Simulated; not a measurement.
Reactions of `[OH][AlH][CH2]S`.

Calculated with an electronic-structure code (gas phase, PBE0-D4/def2-TZVP geometries, no zero-point term in ΔE). CCSD(T)/CBS is the MP2 limit (def2-TZVPP, def2-QZVPP) plus CCSD(T) − MP2 in def2-TZVPP, frozen cores. This one scheme is used for every species. DFT in def2-TZVPP. Elements past krypton have def2 core potentials. For Ge, I outer-core shells are correlated without core-valence functions, which leaves a few kJ/mol of doubt a bond. Scalar relativity is left out up to krypton. One conformer a species, not always the lowest.

| reaction | CCSD/CBS(def2) (kcal/mol) | PBE0-D4 (kcal/mol) | MP2/CBS(def2) (kcal/mol) | ωB97X-V (kcal/mol) | CCSD(T)/CBS(def2) (kcal/mol) |
| --- | --- | --- | --- | --- | --- |
| `[OH][AlH][CH2]S` + H₂S → `[OH][AlH][SH]` + CH₃SH | -27.7 | -27.5 | -28.0 | -27.2 | -27.5 |
| `[OH][AlH][CH2]S` + HI → `[OH][AlH][I]` + CH₃SH | -38.7 | -37.9 | -40.1 | -37.4 | -38.3 |
| `[OH][AlH][CH2]S` + `FC[SiH2]CF` → `[OH][AlH][CH2]F` + `FC[SiH2]CS` | 1.1 | 1.2 | 0.9 | 1.3 | 1.0 |
| `[OH][AlH][CH2]S` + `BOC(C)=O` → `B[O][AlH][CH2]S` + acetic acid | -7.6 | -8.6 | -7.3 | -7.9 | -7.2 |
| `[OH][AlH][CH2]S` + `[SH][GeH3]` → `SC[S][GeH3]` + `[OH][AlH2]` | 13.7 | 13.7 | 12.3 | 13.4 | 13.1 |
| `[OH][AlH][CH2]S` + NH₃ → `NCS` + `[OH][AlH2]` | 19.5 | 19.2 | 20.8 | 18.2 | 19.8 |
| `[OH][AlH][CH2]S` + `C#COCC` → `C#CO[CH2][AlH][OH]` + `CCS` | 1.3 | -0.5 | 0.5 | 0.1 | 0.2 |
| `[OH][AlH][CH2]S` + `BOCCS` → `B[O][AlH][OH]` + `SCCCS` | -44.0 | -41.0 | -45.5 | -41.8 | -43.4 |
| `[OH][AlH][CH2]S` + `CC#CS` → `[OH][AlH][C]#CS` + `CCS` | -13.2 | -11.1 | -13.3 | -11.9 | -13.4 |
| `[OH][AlH][CH2]S` + `C[SiH](N)[AlH2]` → `[OH][AlH][AlH2]` + `C[SiH](N)CS` | -4.8 | -4.8 | -4.4 | -4.6 | -4.8 |

Largest T1 diagnostic: 0.015, for `BOC(C)=O`.

Wall-clock times of runs on species here (2 to 14 atoms): PBE0-D4/def2-TZVPP single point (28 runs), 0.25 to 4.1 s each; CCSD(T)/def2-QZVPP single point (5 runs), 2.6 to 30 s each; PBE0-D4/def2-TZVP relaxation (28 runs), 0.6 s to 1.7 min each; PBE0-D4/def2-TZVP vibrational analysis (21 runs), 2.9 s to 2.9 min each. They ran on 2 to 4 threads of various AMD EPYC, Arm Neoverse and Intel Xeon processors (where recorded). Some hosts were shared, so the times are rough. The program was a development build.
